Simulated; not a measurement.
System: BF2, net charge -1, singlet state. 
Structure (B3LYP-D3(BJ)/def2-TZVP minimum search):
SMILES: F[B-]F
```xyz
3

B      0.3184    -0.5604    -0.1431
F      0.2368     0.0722     1.0908
F     -0.4137     0.2392    -1.0114
```
Charge -1, spin multiplicity 1.

Basis-set convergence of Hartree-Fock and MP2 correlation energies (hartree) with the program. Conventions: valence correlation only, UHF/UKS for unpaired electrons, spin-orbit terms neglected. Non-relativistic. This anion needs diffuse functions, which these sets lack.

In all three bases the restricted Hartree-Fock reference used here is not the lowest determinant (it is unstable towards a spin-unrestricted one), so HF and MP2 rows are strained. 

```csv
basis,functions,E(HF),"E(corr, MP2)"
cc-pVDZ,42,-223.59364,-0.45477
cc-pVTZ,90,-223.68632,-0.60594
cc-pVQZ,165,___,___
```

### Question
Fill in the missing entries.

### Answer

- cc-pVQZ, E(HF): -223.70994
- cc-pVQZ, E(corr, MP2): -0.66241
